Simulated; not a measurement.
What each rung costs, and what it gives

Saddle point of CH₁₀FNSi, singlet (CH₆Si ([CH3][SiH3]) + NH₃ + HF → CH₇NSi ([CH3][SiH2][NH2]) + HF + H₂; bonds formed: Si1–N7, H2–H8, H6–F9; bonds broken: Si1–H2, H6–N7, H8–F9), PBE0-D4/def2-TZVP structure:

```xyz
14
angstrom
Si -0.6658 -0.2836 -0.5700
H 0.8601 -1.2400 -0.0205
H -1.0224 -1.6338 -1.0719
H -1.9889 0.4400 -0.7506
C 0.5425 0.8372 -1.4409
H 0.2037 0.0181 1.6897
N -0.7928 -0.0950 1.3135
H 1.3472 -0.7960 0.7036
F 1.6836 -0.1767 1.6537
H 0.0354 1.5088 -2.1358
H 1.2957 0.2490 -1.9681
H 1.0744 1.4363 -0.6964
H -1.3990 0.6783 1.5680
H -1.1739 -0.9424 1.7255
```

Barriers are electronic and count from the start structure reached by relaxing down the imaginary mode.

Program: an electronic-structure code. Basis: as named in each row. Cores are frozen in the correlated methods. B3LYP uses VWN-RPA correlation. Extrapolation: Hartree–Fock as exp(−7.88 √X), correlation as X^−2.97.

Times are rough, for one single point on 8 threads of a shared host (Arm Neoverse V2).

The estimate by CCSD(T) at an estimated basis limit (MP2 extrapolated from triple and quadruple zeta, plus CCSD(T) − MP2 in triple zeta) is 152.6 kJ/mol.

```tsv
method	basis	time (s)	barrier (kJ/mol)	method less estimate
HF	STO-3G	under 1	338.8	186.2
PBE-D4	STO-3G	under 1	81.6	-71.0
SPW92	def2-SVP	under 1	69.8	-82.8
B3LYP-D4	6-31G	under 1	138.1	-14.5
PBE-D4	def2-SVP	under 1	109.3	-43.3
PBE0-D4	def2-SVP	under 1	131.1	-21.5
SPW92	def2-TZVPP	under 1	76.9	-75.8
PBE-D4	def2-TZVPP	1	115.9	-36.7
BLYP-D4	def2-TZVPP	1	129.8	-22.9
B3LYP-D4	def2-TZVPP	2	142.9	-9.7
BHLYP-D4	def2-TZVPP	2	162.3	9.7
PBE0-D4	def2-TZVPP	2	133.0	-19.7
CAM-B3LYP-D4	def2-TZVPP	2	145.5	-7.2
wB97M-V	def2-SVP	2	140.1	-12.6
r2SCAN-D4	def2-TZVPP	2	124.0	-28.7
r2SCAN0-D4	def2-TZVPP	3	137.6	-15.0
B2PLYP	def2-TZVPP	3	153.6	0.9
CCSD(T)	def2-SVP	4	173.0	20.4
PBE-QIDH	def2-TZVPP	4	146.3	-6.4
RPA on PBE	def2-TZVPP	4	157.2	4.6
wB97X-V	def2-TZVPP	4	147.9	-4.7
wB97M-V	def2-TZVPP	5	144.4	-8.2
B97M-V	def2-TZVPP	6	135.3	-17.3
MP2	def2-QZVPP	16	147.2	-5.4
CCSD(T)	def2-TZVPP	120	156.3	3.7
```

All methods are single points on the PBE0-D4 structures.

The T1 diagnostic stays at or below 0.012.

Labels in which every atom is bracketed show which atoms are joined, not bond orders.
